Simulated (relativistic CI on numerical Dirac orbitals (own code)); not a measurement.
**Line list: Forbidden lines, Rf LIX**

Computed by Dirac-Coulomb-Breit CI, orbitals from a KLI potential per configuration, a model potential for QED, unscaled Slater integrals (own radial code, finite nucleus).

Configuration list (outside the closed core [Ar] 3d10): 4s2 4p6 4d10, 4s2 4p6 4d9 4f, 4s2 4p5 4d10 4f, 4s 4p6 4d10 4f, 4s2 4p6 4d9 5s, 4s2 4p6 4d9 5p, 4s2 4p6 4d9 5d, 4s2 4p5 4d10 5s, 4p6 4d10 4f2, 4p6 4d9 4f3, 4p5 4d10 4f3, 4p6 4d9 4f2 5s, 4p6 4d9 4f2 5p, 4p6 4d9 4f2 5d. Double excitations out of closed p, d and f shells are left out; levels of such configurations are missing from the list, as are those of other unlisted configurations, and high levels can miss mixing partners. These lack a partner that the ground configuration has and come out too high: 4s2 4p5 4d10 5s.

```tsv
λ vac (Å)	Lower	Upper	Type	A (s⁻¹)	gf	Branching (%)
3.9962	4s2 4p6 4d9 4f 3H°_6 [8]	4p6 4d9 4f3 3K°_8 [158]	E2	1.47e+06	5.98e-08	n/a
4.0043	4s2 4p6 4d9 4f 3G°_5 [11]	4p6 4d9 4f3 3I°_7 [165]	E2	4.01e+06	1.45e-07	n/a
4.0077	4s2 4p6 4d9 4f 3H°_6 [8]	4p6 4d9 4f3 1L°_8 [138]	E2	1.83e+06	7.48e-08	n/a
4.0137	4s2 4p6 4d9 4f 3H°_6 [8]	4p6 4d9 4f3 3L°_8 [131]	E2	2.54e+06	1.04e-07	n/a
4.0232	4s2 4p6 4d9 4f 3H°_5 [4]	4p6 4d9 4f3 3L°_7 [93]	E2	3.31e+06	1.20e-07	n/a
4.0324	4s2 4p6 4d9 4f 3G°_4 [7]	4p6 4d9 4f3 3K°_6 [94]	E2	2.65e+06	8.41e-08	n/a
10.727	4s2 4p6 4d10 1S_0 [1]	4s2 4p6 4d9 5s 3D_2 [35]	E2	4.90e+09	4.23e-04	94.3
11.770	4s2 4p6 4d10 1S_0 [1]	4s2 4p6 4d9 5s 1D_2 [31]	E2	5.42e+09	5.63e-04	88.4
116.17	4s2 4p6 4d9 4f 3F°_3 [6]	4s2 4p6 4d9 4f 3G°_3 [16]	M1	2.66e+06	3.77e-05	28.9
116.52	4s2 4p6 4d9 4f 3H°_6 [8]	4s2 4p6 4d9 4f 3H°_5 [18]	M1	7.43e+06	1.66e-04	78.7
117.16	4s2 4p6 4d9 4f 3G°_4 [7]	4s2 4p6 4d9 4f 3G°_3 [16]	M1	5.93e+06	8.54e-05	64.4
118.60	4s2 4p6 4d9 4f 3F°_4 [10]	4s2 4p6 4d9 4f 3G°_4 [20]	M1	3.04e+06	5.76e-05	33.0
120.57	4s2 4p6 4d9 4f 3F°_4 [10]	4s2 4p6 4d9 4f 3F°_3 [19]	M1	3.57e+06	5.44e-05	38.4
120.64	4s2 4p6 4d9 4f 3D°_2 [5]	4s2 4p6 4d9 4f 3F°_2 [15]	M1	3.48e+06	3.80e-05	39.9
121.91	4s2 4p6 4d9 4f 3G°_5 [11]	4s2 4p6 4d9 4f 3G°_4 [20]	M1	5.17e+06	1.04e-04	56.3
123.10	4s2 4p6 4d9 4f 3H°_5 [4]	4s2 4p6 4d9 4f 3H°_4 [14]	M1	6.99e+06	1.43e-04	82.5
124.74	4s2 4p6 4d9 4f 1D°_2 [9]	4s2 4p6 4d9 4f 3P°_2 [17]	M1	3.57e+06	4.16e-05	43.6
125.42	4s2 4p6 4d9 4f 3D°_3 [12]	4s2 4p6 4d9 4f 3F°_3 [19]	M1	3.52e+06	5.81e-05	38.0
126.13	4s2 4p6 4d9 4f 3F°_3 [6]	4s2 4p6 4d9 4f 3F°_2 [15]	M1	4.01e+06	4.78e-05	45.9
130.42	4s2 4p6 4d9 4f 3G°_5 [11]	4s2 4p6 4d9 4f 3H°_5 [18]	M1	1.52e+06	4.27e-05	16.1
```

Terms are leading LS components. Brackets give the number of a level in order of energy, since labels repeat. The list gives strong lines, with weight on those to low levels, among the lowest 200 of 2548 levels, so that lines to higher ones, which can be the strongest, are missing. Levels whose partners in the same complex of configurations lie outside the list can be far off, and so can their lines. Rates are taken at the computed energies, electric ones in the length gauge.

At this charge energies of transitions that change n are usually good to better than 1 %, and those within a shell (Δn = 0) to a few per cent.

LS names give the leading component of a level, which can be under half, so a name can repeat, a term be missing and a line seem to break the LS rules.

Time and hardware: the calculation behind this took 3.3 s of wall time on one thread of Arm Neoverse N1. The host was shared, so the time is rough.
